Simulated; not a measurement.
Values are calculated unless marked as measured or tabulated.
Species: Bh16+. Configuration: [Rn] 5f5. Level of theory: scalar-relativistic Kohn-Sham, exchange-only B88, spin-unpolarised, spherical densities, finite nucleus; Fermi nuclear charge, rms radius 5.97 fm (estimated from 0.836 A^(1/3) + 0.57 fm) (a radial shooting solver on a logarithmic mesh with Libxc functionals).

Radial electron density D(r) = 4 pi r^2 rho(r):

```
   r/bohr * D(r) (the largest magnitude, 221, reaches the edge; | marks zero)
0.0005426 |     *
0.0006317 |       *
0.0007295 |        *
0.0008425 |          *
0.0009808 |            *
 0.001133 |              *
 0.001308 |                *
 0.001523 |                  *
 0.001759 |                     *
 0.002031 |                        *
 0.002365 |                           *
 0.002731 |                              *
 0.003179 |                                 *
 0.003672 |                                    *
  0.00424 |                                      *
 0.004936 |                                       *
 0.005701 |                                        *
 0.006584 |                                        *
 0.007665 |                                       *
 0.008852 |                                     *
  0.01022 |                                    *
   0.0119 |                                  *
  0.01374 |                                  *
  0.01587 |                                   *
  0.01848 |                                      *
  0.02134 |                                           *
  0.02465 |                                                *
  0.02869 |                                                    *
  0.03314 |                                                      *
  0.03827 |                                                     *
  0.04455 |                                                 *
  0.05145 |                                            *
   0.0599 |                                           *
  0.06917 |                                             *
  0.07989 |                                                  *
    0.093 |                                                     *
   0.1074 |                                                    *
    0.124 |                                             *
   0.1444 |                                     *
   0.1668 |                                   *
   0.1926 |                                     *
   0.2242 |                                         *
    0.259 |                                      *
   0.2991 |                              *
   0.3482 |                     *
   0.4021 |                *
   0.4643 |               *
   0.5406 |              *
   0.6243 |            *
    0.721 |         *
   0.8394 |      *
   0.9694 |    *
    1.128 |  *
    1.303 | *
    1.505 |*
    1.752 *
    2.024 *
    2.337 *
    2.721 *
```

D(r) has 4 maxima, at r = 0.00603, 0.0334, 0.0960, 0.230 bohr, and minima at 0.0133, 0.0594, 0.165 bohr, inside which lie 1.79, 10.60, 30.15 electrons.

Time and hardware: the run behind this needed 0.31 s on one thread (processor not recorded).
